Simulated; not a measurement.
Values are calculated unless marked as measured or tabulated.
Q: Valence configurations of Po II. Code: a radial shooting solver on a logarithmic mesh with Libxc functionals. Model: non-relativistic Kohn-Sham, PBE, spin-polarised, spherical densities, point nucleus; open shells are filled with parallel spins first (spin-orbit coupling, left out, can overturn this in heavy ions); relativity is left out, which matters for an element this heavy. Order these by energy: [Xe] 4f12 5d10 6s1 6p6; [Xe] 4f14 5d10 6s1 6p4; [Xe] 4f13 5d10 6s1 6p5; [Xe] 4f12 5d10 6s2 6p5; [Xe] 4f13 5d10 6s2 6p4; [Hg] 6p3; [Xe] 4f13.5 5d10 6s1 6p4.5; [Xe] 4f14 5d10 6p5; [Xe] 4f13.5 5d10 6s2 6p3.5; [Xe] 4f14 5d8 6s2 6p5.

A: From the lowest, in eV above it: [Hg] 6p3 0.000; [Xe] 4f14 5d10 6s1 6p4 8.005; [Xe] 4f14 5d10 6p5 17.444; [Xe] 4f14 5d8 6s2 6p5 74.199; [Xe] 4f13.5 5d10 6s2 6p3.5 98.588; [Xe] 4f13.5 5d10 6s1 6p4.5 106.89; [Xe] 4f13 5d10 6s2 6p4 202.12; [Xe] 4f13 5d10 6s1 6p5 210.73; [Xe] 4f12 5d10 6s2 6p5 424.34; [Xe] 4f12 5d10 6s1 6p6 433.54. NIST lists [Hg] 6p3 as the ground configuration; this level of theory agrees among the configurations tried. The energies are those of spherical high-spin densities, not of single terms. Relativity is left out, which favours d and f over s occupation in heavy atoms.

Timing: 10 timed runs behind this took 0.18 to 0.2 s of wall time each (median 0.19 s), on one thread (processor not recorded).
